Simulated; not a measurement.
Results of a calculation; reference values are marked as such.
Exchange-correlation energy per electron (eV) across the periodic table, ions of charge +4 in their NIST ground configurations, period by period with the f blocks last; some elements are not shown. Code: a radial shooting solver on a logarithmic mesh with Libxc functionals. Model: scalar-relativistic Kohn-Sham, PBEsol, spin-unpolarised, spherical densities, finite nucleus; Fermi nuclear charge, rms radius of each element as measured or else 0.836 A^(1/3) + 0.57 fm.

C -45.66  N -40.07  O -39.17  F -39.86  Ne -41.43
Mg -45.97  Al -48.66  Si -51.54  P -52.00  S -52.75  Cl -53.61  Ar -54.61
K -55.75  Ca -56.98  Sc -58.30  Ti -59.71  V -60.97  Cr -62.29  Mn -63.67  Fe -65.11  Co -66.59  Ni -68.12  Cu -69.69  Zn -71.30  Ga -72.94  Ge -74.62  As -75.71  Se -76.84  Br -77.92  Kr -79.03
Rb -80.15  Sr -81.30  Zr -83.63  Nb -84.70  Mo -85.79  Tc -86.89  Ru -88.02  Rh -89.17  Pd -90.34  Ag -91.52  Cd -92.72  In -93.94  Sn -95.18  Sb -96.15  Te -97.14  I -98.09  Xe -99.05
Cs -100.0  Ba -101.0  Lu -119.4  Hf -120.8  Ta -121.9  W -123.1  Re -124.2  Os -125.4  Ir -126.5  Pt -127.7  Au -128.9  Hg -130.1  Tl -131.2  Pb -132.4  Bi -133.5  Po -134.6  At -135.7  Rn -136.7
Fr -137.8  Ra -138.9  Lr -157.3  Rf -158.6  Db -159.9  Sg -161.1  Bh -162.4  Hs -163.7
La -102.0  Ce -103.0  Pr -104.2  Nd -105.4  Pm -106.6  Sm -107.8  Eu -109.0  Gd -110.3  Tb -111.5  Dy -112.8  Ho -114.1  Er -115.4  Tm -116.8  Yb -118.1
Ac -140.0  Th -141.1  Pa -142.2  U -143.4  Np -144.5  Pu -145.7  Am -147.0  Cm -148.2  Bk -149.4  Cf -150.7  Es -152.0  Fm -153.3  Md -154.6  No -155.9

Timing: 101 timed runs behind this took 0.04 to 4.7 s of wall time each (median 0.15 s), on one thread (processor not recorded).
